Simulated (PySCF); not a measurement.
Job file and geometry (Å, from PBE0-D3(BJ)/def2-SVP) of an NMR shielding run on SMILES C[CH2][Ga]([CH2]C)([CH2]C)<-[Te](C)C, C$_{8}$H$_{21}$GaTe, GIAO PBE0/pcSseg-1 Ga:pcSseg-2 Te:def2-TZVP NMR shielding, core potentials past Kr, else non-relativistic, gas phase (PySCF 2.14.0, density-fitted response routines); density fitting, a coarse starting grid and PySCF grid level 2 are the driver's defaults:

```
$ OMP_NUM_THREADS=2 python probes_run.py task.json out

{"job": {"kind": "nmr", "xc": "PBE0", "basis": {"default": "pcSseg-1", "Ga": "pcSseg-2", "Te": "def2-TZVP"}}, "charge": 0, "multiplicity": 1}
Ga    -0.141433     0.106681    -0.666475
Te    -0.201563    -0.056940     2.182511
C      1.582656     1.080794     2.536352
C      0.777699    -1.964573     2.219082
H      2.335001     0.797900     1.790164
H      1.944229     0.900433     3.556127
H      1.319952     2.139779     2.413641
H      1.572542    -1.970061     1.462775
H      1.182635    -2.156362     3.220300
H      0.022437    -2.719929     1.966035
C      1.838395     0.056629    -0.990388
C      2.151231    -0.141651    -2.473817
H      2.310451    -0.751410    -0.403845
H      2.292459     0.999594    -0.637920
H      3.234552    -0.153583    -2.687592
H      1.740056    -1.091955    -2.853078
H      1.715534     0.660394    -3.093363
C     -1.099302     1.840301    -0.997318
C     -1.868965     2.448916     0.170314
H     -1.795504     1.654508    -1.835251
H     -0.364489     2.569466    -1.381222
H     -2.406188     3.373661    -0.103987
H     -2.621382     1.752727     0.576763
H     -1.201395     2.717391     1.008930
C     -1.172116    -1.578936    -1.004189
C     -2.583921    -1.596798    -0.428454
H     -0.596198    -2.454063    -0.654043
H     -1.218250    -1.692145    -2.103436
H     -3.156132    -2.499937    -0.704469
H     -2.582102    -1.553766     0.675795
H     -3.172320    -0.727797    -0.766492
```

Task: What does the program print?

Result: 
```
coarse grid: 108800 points
cycle   1  E = -2503.7715634514  dE = -3.634e+01  |g| = 4.389e+00  |ddm| = 2.856e+01
cycle   2  E = -2359.2031334521  dE =  1.446e+02  |g| = 1.224e+01  |ddm| = 5.175e+01
cycle   3  E = -2509.0799846144  dE = -1.499e+02  |g| = 1.538e+00  |ddm| = 5.088e+01
cycle   4  E = -2509.3996567224  dE = -3.197e-01  |g| = 1.577e+00  |ddm| = 3.171e+00
cycle   5  E = -2509.7100174743  dE = -3.104e-01  |g| = 2.966e-01  |ddm| = 9.275e-01
cycle   6  E = -2509.7264461969  dE = -1.643e-02  |g| = 1.102e-01  |ddm| = 4.797e-01
cycle   7  E = -2509.7286135915  dE = -2.167e-03  |g| = 4.210e-02  |ddm| = 1.287e-01
cycle   8  E = -2509.7288852368  dE = -2.716e-04  |g| = 8.013e-03  |ddm| = 3.699e-02
cycle   9  E = -2509.7289014141  dE = -1.618e-05  |g| = 2.879e-03  |ddm| = 1.106e-02
cycle  10  E = -2509.7289034807  dE = -2.067e-06  |g| = 8.903e-04  |ddm| = 3.173e-03
final grid: 229816 points
cycle  11  E = -2509.7289446372  dE = -1.699e-07  |g| = 1.246e-03  |ddm| = 4.691e-03
cycle  12  E = -2509.7289442318  dE =  4.054e-07  |g| = 1.869e-03  |ddm| = 2.715e-03
cycle  13  E = -2509.7289450028  dE = -7.710e-07  |g| = 1.659e-04  |ddm| = 1.517e-03
cycle  14  E = -2509.7289450086  dE = -5.800e-09  |g| = 1.816e-05  |ddm| = 1.745e-04
cycle  15  E = -2509.7289450087  dE = -5.366e-11  |g| = 9.901e-06  |ddm| = 2.672e-05
converged SCF energy = -2509.7289450087

GIAO shielding tensors (ppm)
atom      isotropic    diamagn.    paramagn.     s11        s22        s33       span
  0 Ga    1321.346    2647.421   -1326.075   1281.431   1307.874   1374.733     93.301
  1 Te         nan         nan         nan        nan        nan        nan        nan
  2 C      180.103     250.508     -70.405    164.954    186.711    188.645     23.691
  3 C      179.474     250.795     -71.321    164.944    184.856    188.622     23.677
  4 H       29.573      33.495      -3.922     21.780     30.037     36.902     15.122
  5 H       29.691      28.027       1.664     22.422     26.376     40.275     17.853
  6 H       30.165      31.337      -1.172     23.695     27.226     39.574     15.878
  7 H       29.529      33.978      -4.448     22.429     29.428     36.731     14.302
  8 H       29.685      28.257       1.429     22.501     26.343     40.212     17.710
  9 H       30.057      31.610      -1.553     23.349     27.554     39.268     15.920
 10 C      179.061     253.887     -74.826    173.682    179.210    184.290     10.609
 11 C      173.000     244.882     -71.881    164.730    167.092    187.178     22.448
 12 H       31.104      35.496      -4.392     24.937     32.983     35.392     10.456
 13 H       30.939      34.948      -4.009     24.989     32.010     35.818     10.829
 14 H       29.848      27.125       2.723     24.032     26.736     38.777     14.745
 15 H       30.326      30.510      -0.184     24.518     29.795     36.665     12.146
 16 H       30.316      30.207       0.109     24.676     29.315     36.956     12.281
 17 C      181.061     253.435     -72.374    175.886    179.783    187.514     11.628
 18 C      165.294     247.492     -82.197    153.571    163.678    178.634     25.063
 19 H       30.846      32.947      -2.100     26.055     28.859     37.625     11.570
 20 H       30.961      33.597      -2.637     25.513     29.599     37.770     12.256
 21 H       29.660      27.743       1.918     23.790     26.537     38.653     14.863
 22 H       30.098      32.440      -2.342     25.781     30.089     34.425      8.645
 23 H       30.754      33.299      -2.544     25.021     32.624     34.618      9.596
 24 C      179.577     253.980     -74.403    172.433    181.741    184.557     12.124
 25 C      169.741     247.665     -77.924    159.642    166.101    183.481     23.839
 26 H       31.132      35.375      -4.243     27.312     29.862     36.222      8.910
 27 H       30.918      33.148      -2.230     25.097     29.555     38.102     13.005
 28 H       29.776      27.966       1.810     24.064     26.391     38.874     14.810
 29 H       30.694      33.349      -2.655     24.611     33.189     34.282      9.671
 30 H       29.919      31.675      -1.757     24.723     29.433     35.600     10.876
```

Task: Turn these shieldings into chemical shifts. δ = σ(ref) − σ, references computed at the same level: [Ga(H2O)6]3+ for ⁷¹Ga (σ = 1817.03 ppm); ¹³C (σ = 184.41 ppm) and ¹H (σ = 31.27 ppm) vs TMS.

Result: Averaging equivalent atoms: Ga 0: 496; C 11/18/25: 15.1; C 2/3: 4.6; C 10/17/24: 4.5; H 4/5/6/7/8/9: 1.48; H 14/15/16/21/22/23/28/29/30: 1.11; H 12/13/19/20/26/27: 0.28 ppm. No reference was computed at this level for Te. 

Te is described by an effective core potential, so it has no shielding of its own here; spin–orbit effects on the atoms bonded to it, which can be large, are absent, and the values of these neighbours are rough. Relativistic effects, spin–orbit coupling among them, are left out; they matter for Ga and for the light atoms bonded to it.

Size and cost of the density-fitted run: 354 basis functions; peak memory 2.8 GiB.

The PySCF run behind this (31 atoms in its input) took 65 s on 2 threads of AMD EPYC 9R45. The host was shared with other jobs.
